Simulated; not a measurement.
Reaction (substitution at a C–Al bond): `[CH3][AlH][CH2]CCl` + CH₃OH → `COCCCl` + `[CH3][AlH2]`

Calculated with an electronic-structure code (gas phase, PBE0-D4/def2-TZVP geometries, no zero-point term in ΔE). CCSD(T)/CBS is the MP2 limit (def2-TZVPP, def2-QZVPP) plus CCSD(T) − MP2 in def2-TZVPP, frozen cores. This one scheme is used for every species. Functionals use def2-TZVPP. One conformer a species, not always the lowest.

`[CH3][AlH][CH2]CCl`:

```xyz
13

C     0.767    0.024    2.017
Al    0.368   -1.166    0.522
C    -0.368   -0.490   -1.178
C    -0.648    0.984   -1.222
Cl   -1.303    1.534   -2.813
H     1.833    0.283    2.011
H     0.211    0.964    1.982
H     0.572   -0.453    2.982
H     0.660   -2.726    0.620
H    -1.281   -1.058   -1.398
H     0.337   -0.767   -1.973
H    -1.395    1.288   -0.489
H     0.248    1.584   -1.063
```

CH₃OH:

Cartesian coordinates in Å:
```
C 0.164 0.017 -0.315
O 0.033 -0.220 1.067
H 1.197 -0.212 -0.582
H -0.031 1.063 -0.581
H -0.493 -0.625 -0.915
H -0.870 -0.023 1.326
```

`COCCCl`:

Z-matrix (Å, degrees):
```
C
O 1 1.404
H 1 1.090 2 107.2
H 1 1.098 2 111.2 3 -118.9
H 1 1.097 2 112.6 3 119.1
C 2 1.403 1 114.1 3 176.1
C 6 1.517 2 111.4 1 82.4
H 6 1.092 2 107.1 1 -158.1
H 6 1.098 2 111.2 1 -40.4
Cl 7 1.780 6 109.9 2 178.7
H 7 1.089 6 112.1 2 -62.5
H 7 1.089 6 110.7 2 59.8
```

`[CH3][AlH2]`:

Z-matrix (Å, degrees):
```
C
Al 1 1.950
H 1 1.093 2 112.5
H 1 1.093 2 112.6 3 123.1
H 1 1.097 2 109.5 3 -118.4
H 2 1.590 1 120.6 3 29.8
H 2 1.590 1 120.6 3 -151.5
```

```csv
species,B2PLYP energy (Eh)
`[CH3][AlH][CH2]CCl`,-821.46557
CH₃OH,-115.68264
`COCCCl`,-653.73601
`[CH3][AlH2]`,-283.38668
```

Question: Work out ΔE.

Answer: ΔE = (-653.73601) + (-283.38668) − (-821.46557) − (-115.68264) = 0.02552 Eh = +67.0 kJ/mol. CCSD(T)/CBS gives +71.1 kJ/mol.

Largest T1 diagnostic among the species: 0.010.

In def2-TZVPP, CCSD(T) changes the Hartree–Fock value by +13.4 kJ/mol (the triples alone add +0.9 kJ/mol) and MP2 changes it by +20.0 kJ/mol.

Wall-clock times of runs on species here (6 to 13 atoms): PBE0-D4/def2-TZVPP single point (4 runs), 1.2 to 4.2 s each on 2 to 4 threads; PBE0-D4/def2-TZVP relaxation (4 runs), 4.3 to 44 s each on 2 to 4 threads; MP2/def2-QZVPP single point (2 runs), 27 to 33 s each on 4 threads; PBE0-D4/def2-TZVP vibrational analysis (2 runs), 29 to 36 s each on 2 threads; CCSD(T)/def2-TZVPP single point (4 runs), 6 s to 4 min each on 2 to 4 threads; CCSD(T)/def2-QZVPP single point (2 runs), 87 s to 6.2 min each on 2 threads. The processor was Arm Neoverse V1 (where recorded). Some hosts were shared, so the times are rough. The program was a development build.
